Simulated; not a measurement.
Consider the formal exchange of groups at the Si–Se bond: `B[Se][SiH2]Cl` + `BC` → `CB[SiH2]Cl` + `B[SeH]`.

Program: an electronic-structure code. Geometries: PBE0-D4/def2-TZVP. ΔE: electronic, gas phase. CBS: MP2 limit from def2 TZ/QZ plus the TZ coupled-cluster correction, frozen cores. This one scheme is used for every species. DFT in def2-TZVPP. For Se outer-core shells are correlated without core-valence functions, which leaves a few kJ/mol of doubt a bond. Scalar relativity is left out up to krypton. One conformer a species, not always the lowest.

(1) Is it downhill or uphill in electronic energy at CCSD(T)/CBS, and by how much? (An estimate is asked.)

(2) What do these levels give: ωB97M-V, PBE, PBE0, MP2/def2-TZVPP, SCS-MP2/def2-TZVPP, CCSD/def2-TZVPP, HF/def2-QZVPP, MP2/def2-QZVPP, SCS-MP2/def2-QZVPP, HF/CBS(def2), MP2/CBS(def2), CCSD/CBS(def2)? (Best estimate.)

Largest T1 diagnostic among the species: 0.013.

Answers

(1) Computed: Uphill: ΔE = +75.6 kJ/mol.

(2) Computed: ωB97M-V 74.4, PBE 61.7, PBE0 66.4, MP2/def2-TZVPP 83.4, SCS-MP2/def2-TZVPP 79.5, CCSD/def2-TZVPP 69.8, HF/def2-QZVPP 76.0, MP2/def2-QZVPP 86.4, SCS-MP2/def2-QZVPP 81.9, HF/CBS(def2) 76.1, MP2/CBS(def2) 88.4, CCSD/CBS(def2) 74.8 kJ/mol.

From PBE to PBE0 (25 % exact exchange), in def2-TZVPP and without D4, ΔE moves by +4.7 kJ/mol. The D4 term adds +4.8 kJ/mol with B3LYP and +2.4 kJ/mol with PBE0; it sums over pairs of atoms, weighted by their polarisabilities, and B3LYP, whose exchange is more repulsive, gets the larger term.

B3LYP here is the variant with VWN-RPA as its local correlation; programs differ in this.

Wall times of runs on species here (5 to 10 atoms): PBE0-D4/def2-TZVPP single point (4 runs), 1.2 to 4.7 s each on 2 to 4 threads; CCSD(T)/def2-QZVPP single point (2 runs), 6.5 s to 3.2 min each on 2 threads, plus one NVIDIA H100 GPU for one of the runs. The processor was Arm Neoverse V1 (where recorded). Some hosts and some GPUs were shared with other jobs. The program was a development build.
